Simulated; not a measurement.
Consider the formal exchange of groups at the Al–H bond: `[OH][AlH][Cl]` + `CCC(C)(CC)CC` → `C[CH2][Al]([OH])[Cl]` + `CCC(C)CC`.

Calculated with an electronic-structure code (gas phase, PBE0-D4/def2-TZVP geometries, no zero-point term in ΔE). CCSD(T)/CBS adds triple-zeta CCSD(T) − MP2 to the extrapolated MP2 energy (def2 sets, frozen cores). This one scheme is used for every species. Functionals use def2-TZVPP. One conformer a species, not always the lowest.

```tsv
level	ΔE (kcal/mol)
r2SCAN-D4	-8.0
SCS-MP2/def2-TZVPP	-5.9
```

Q: What does CCSD(T)/CBS give? (Estimate.)

A: The calculation gave: -6.1 kcal/mol. The listed levels differ from it by -1.9, 0.2 kcal/mol.

Largest T1 diagnostic among the species: 0.011.

From PBE to PBE0 (25 % exact exchange), in def2-TZVPP and without D4, ΔE moves by +0.9 kcal/mol. The D4 term adds +3.6 kcal/mol with B3LYP and +2.1 kcal/mol with PBE0; it sums over pairs of atoms, weighted by their polarisabilities, and B3LYP, whose exchange is more repulsive, gets the larger term.

B3LYP here is the variant with VWN-RPA as its local correlation; programs differ in this.

CCSD(T)/CBS has its own doubt, a few kJ/mol and more with outer-core shells, so smaller differences from it don't rank the levels.

Wall times of runs on species here (5 to 26 atoms): PBE0-D4/def2-TZVPP single point (4 runs), 0.9 to 3.6 s each on 2 to 6 threads, plus one NVIDIA H100 GPU for 2 of the runs; PBE0-D4/def2-TZVP vibrational analysis (2 runs), 18 s to 2.5 min each on 2 to 4 threads. They ran on AMD EPYC 7R13 or Arm Neoverse V2 (where recorded). Some hosts and some GPUs were shared, and the program was a development build.
